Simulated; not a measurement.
1s eigenvalue (eV) across the periodic table, neutral atoms in their NIST ground configurations, period by period with the f blocks last; some elements are not shown. Calculated with a radial shooting solver on a logarithmic mesh with Libxc functionals: scalar-relativistic Kohn-Sham, PBE, spin-unpolarised, spherical densities, finite nucleus; Fermi nuclear charge, rms radius of each element as measured or else 0.836 A^(1/3) + 0.57 fm.

He -15.764
Li -51.855  Be -106.21  B -180.59  C -273.38  N -384.72  O -514.70  F -663.37  Ne -830.80
Mg -1259.6  Al -1511.1  Si -1785.9  P -2084.2  S -2405.9  Cl -2751.3  Ar -3120.3
K -3522.2  Ca -3949.4  Sc -4397.3  Ti -4868.9  V -5364.6  Cr -5880.9  Mn -6429.5  Fe -6998.9  Co -7593.0  Ni -8212.1  Cu -8851.1  Zn -9525.6  Ga -10230  Ge -10961  As -11719  Se -12505  Br -13318  Kr -14158
Rb -15034  Sr -15937  Zr -17825  Nb -18808  Mo -19822  Tc -20868  Ru -21937  Rh -23038  Pd -24165  Ag -25329  Cd -26524  In -27753  Sn -29012  Sb -30304  Te -31627  I -32982  Xe -34370
Cs -35797  Ba -37257  Lu -63226  Hf -65265  Ta -67347  W -69470  Re -71636  Os -73846  Ir -76100  Pt -78397  Au -80741  Hg -83136  Tl -85581  Pb -88074  Bi -90617  Po -93211  At -95857  Rn -98552
Fr -101310  Ra -104120  Lr -153750  Rf -157650  Db -161630  Sg -165700  Bh -169860  Hs -174120
La -38748  Ce -40266  Pr -41812  Nd -43398  Pm -45018  Sm -46672  Eu -48363  Gd -50095  Tb -51852  Dy -53651  Ho -55488  Er -57362  Tm -59275  Yb -61227
Ac -106990  Th -109910  Pa -112890  U -115920  Np -119020  Pu -122170  Am -125400  Cm -128700  Bk -132060  Cf -135490  Es -138990  Fm -142560  Md -146210  No -149940

Cost: 105 timed runs behind this took 0.03 to 3.7 s of wall time each (median 0.14 s), on one thread (processor not recorded).
